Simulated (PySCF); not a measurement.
sulfur monoxide (OS), triplet, at a GFN2-xTB geometry; PBE0/def2-SVPD, IEF-PCM(water) (PySCF).

This input is right and runs as meant.

PySCF was given this input:
```python
from pyscf import gto, scf, dft, solvent

mol = gto.Mole()
mol.atom = '''
    O    -0.000000   -0.000000   -0.978011
    S     0.000000    0.000000    0.489005
'''
mol.basis = 'def2-svpd'
mol.charge = 0
mol.spin = 2
mol.verbose = 4
mol.build()

mf = dft.UKS(mol)
mf.xc = 'pbe0'
mf = mf.PCM()
mf.with_solvent.method = 'IEF-PCM'
mf.with_solvent.eps = 78.3553
mf.kernel()
```

It converges to -472.96593 Eh.

Edit:
```diff
 mf.with_solvent.method = 'IEF-PCM'
-mf.with_solvent.eps = 78.3553
+mf.with_solvent.eps = 1.78
 mf.kernel()
```

What happens when this is run?

The optical dielectric constant of water was typed for the static one. The run ends without an error, but with the wrong result: -472.96418 Eh against -472.96593 Eh for the correct input (1.10 kcal/mol).

Edit:
```diff
 mf = mf.PCM()
-mf.with_solvent.method = 'IEF-PCM'
+mf.with_solvent.method = 'IEFPCM-SMD'
 mf.with_solvent.eps = 78.3553
```

What happens when this is run?

The model's name is misspelt. The program stops before any SCF cycle: `RuntimeError: Unknown implicit solvent model: IEFPCM-SMD`.
